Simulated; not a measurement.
`C=C1C[Si]1(O)Cl` → `C=C=C(Cl)O[SiH3]`  (isomerisation)

Calculated with an electronic-structure code (gas phase, PBE0-D4/def2-TZVP geometries, no zero-point term in ΔE). CCSD(T)/CBS is the MP2 limit (def2-TZVPP, def2-QZVPP) plus CCSD(T) − MP2 in def2-TZVPP, frozen cores. One conformer a species, not always the lowest.

| species | CCSD(T)/CBS(def2) energy (Eh) |
| --- | --- |
| `C=C1C[Si]1(O)Cl` | -941.22993 |
| `C=C=C(Cl)O[SiH3]` | -941.14274 |

Question: Work out ΔE.

Answer: ΔE = (-941.14274) − (-941.22993) = 0.08719 Eh = +54.7 kcal/mol.

Largest T1 diagnostic among the species: 0.012.

In def2-TZVPP, CCSD(T) changes the Hartree–Fock value by +3.4 kcal/mol (the triples alone add −0.5 kcal/mol) and MP2 changes it by +7.4 kcal/mol. From PBE to PBE0 (25 % exact exchange), in def2-TZVPP and without D4, ΔE moves by +3.5 kcal/mol.

Wall times of runs on species here: CCSD(T)/def2-TZVPP single point (2 runs), 3.6 to 4.6 min each. They ran on 4 threads of Arm Neoverse V1 or Arm Neoverse V2. Shared hosts; development build.
